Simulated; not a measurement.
```yaml
crystal:
  periodic: [false, false, false]
  atoms:
    - {symbol: Ga, position_ang: [0.770238, 1.370001, -0.003393]}
    - {symbol: C, position_ang: [2.745930, 1.338421, 0.174266]}
    - {symbol: H, position_ang: [3.192222, 0.538323, -0.451591]}
    - {symbol: H, position_ang: [3.020673, 1.115802, 1.227837]}
    - {symbol: H, position_ang: [3.211263, 2.305787, -0.099233]}
    - {symbol: C, position_ang: [-0.284057, 3.040882, -0.183824]}
    - {symbol: H, position_ang: [-1.186241, 3.016786, 0.461683]}
    - {symbol: H, position_ang: [-0.639516, 3.144189, -1.231622]}
    - {symbol: H, position_ang: [0.306833, 3.944421, 0.064205]}
    - {symbol: C, position_ang: [-0.198382, -0.352381, 0.001366]}
    - {symbol: C, position_ang: [-1.598850, -0.405673, -0.195702]}
    - {symbol: C, position_ang: [-2.290283, -1.627799, -0.197957]}
    - {symbol: C, position_ang: [-1.589405, -2.828024, 0.005809]}
    - {symbol: C, position_ang: [-0.199320, -2.801971, 0.206481]}
    - {symbol: C, position_ang: [0.484691, -1.575690, 0.201122]}
    - {symbol: H, position_ang: [-2.164948, 0.528543, -0.350410]}
    - {symbol: H, position_ang: [-3.380719, -1.647252, -0.354925]}
    - {symbol: H, position_ang: [-2.129016, -3.788378, 0.007453]}
    - {symbol: H, position_ang: [0.351381, -3.742956, 0.365639]}
    - {symbol: H, position_ang: [1.577485, -1.573032, 0.352786]}
basis:
  gaussian: {orbitals: "6-31G*"}
total_charge: 1
magnetization: {spin_polarized: true, initial_magnetization: 1}
hamiltonian: {xc: {name: revPBE}, dispersion: d3bj}
scf: {omitted_lower_state_checks: [starts]}
output: {forces: true}
```

```sh
$ dft run in.yaml --threads 2 --pin off --events-out ev --progress --plain --max-ram 32768MiB --backend cuda --devices 0, --max-vram 18GiB
```

Output, abridged:

```
Functional definition: revPBE
2188 factors; their error is unknown
mean field evaluation 1: about -60806.9729 eV, gradient 7.0e1 eV
mean field evaluation 2: about -60686.9802 eV, gradient 1.4e2 eV
mean field evaluation 4: about -60827.8314 eV, gradient 2.5e1 eV
mean field evaluation 8: about -60830.8640 eV, gradient 9.1e0 eV
mean field evaluation 16: about -60831.6937 eV, gradient 2.1e-1 eV
mean field evaluation 32: about -60831.6505 eV, gradient 5.1e-4 eV
mean field -60831.65051207 eV, -2235.5219231450 hartree, gradient 2.7e-6 eV, S^2 0.753882; 0 other end points of the search recorded, 0 dependent functions left out
reference -60831.65056813 eV, -2235.5219252051 hartree; 45, 44 occupied and 132, 133 virtual orbitals, 2188 factors
Total energy: -60832.93458994 eV, -2235.5691121362 hartree
Atom 0 at     0.770238     1.370001    -0.003393 Å, force    -0.235543    -0.281316    -0.050746 eV/Å
Atom 1 at     2.745930     1.338421     0.174266 Å, force     1.197859     0.168667     0.055573 eV/Å
Atom 2 at     3.192222     0.538323    -0.451591 Å, force    -0.326545     0.101186    -0.066059 eV/Å
Atom 3 at     3.020673     1.115802     1.227837 Å, force    -0.355910     0.070564    -0.040140 eV/Å
Atom 4 at     3.211263     2.305787    -0.099233 Å, force    -0.241735    -0.139789     0.004539 eV/Å
Atom 5 at    -0.284057     3.040882    -0.183824 Å, force    -0.422997     1.091054    -0.108397 eV/Å
Atom 6 at    -1.186241     3.016786     0.461683 Å, force     0.249362    -0.257869     0.080075 eV/Å
Atom 7 at    -0.639516     3.144189    -1.231622 Å, force     0.242807    -0.237751     0.052943 eV/Å
Atom 8 at     0.306833     3.944421     0.064205 Å, force    -0.001043    -0.271800    -0.009540 eV/Å
Atom 9 at    -0.198382    -0.352381     0.001366 Å, force    -0.569308     0.460602     0.106514 eV/Å
Atom 10 at    -1.598850    -0.405673    -0.195702 Å, force     0.809649     1.240003    -0.098095 eV/Å
Atom 11 at    -2.290283    -1.627799    -0.197957 Å, force    -0.796935    -0.576362    -0.122723 eV/Å
Atom 12 at    -1.589405    -2.828024     0.005809 Å, force     0.350687    -0.858213     0.090795 eV/Å
Atom 13 at    -0.199320    -2.801971     0.206481 Å, force    -0.724393    -1.235150    -0.056979 eV/Å
Atom 14 at     0.484691    -1.575690     0.201122 Å, force     0.722523     0.517396     0.064914 eV/Å
Atom 15 at    -2.164948     0.528543    -0.350410 Å, force     0.106932    -0.233902     0.037212 eV/Å
Atom 16 at    -3.380719    -1.647252    -0.354925 Å, force     0.224832     0.013856     0.090195 eV/Å
Atom 17 at    -2.129016    -3.788378     0.007453 Å, force     0.139232     0.239562    -0.001432 eV/Å
Atom 18 at     0.351381    -3.742956     0.365639 Å, force    -0.135676     0.224083    -0.002545 eV/Å
Atom 19 at     1.577485    -1.573032     0.352786 Å, force    -0.233796    -0.034823    -0.026104 eV/Å
Dipole moment:    -0.177053    -0.318904     0.000446 e Å
Checks for a lower state left out: starts
```

It took 5.5 s on 2 threads of AMD EPYC 7R13 on a shared host and a share (18 GiB) of an NVIDIA H100 80GB HBM3, peak host memory 0.95 GiB.

The 6-31G sets use Cartesian d functions.

The dipole of an ion depends on the origin.
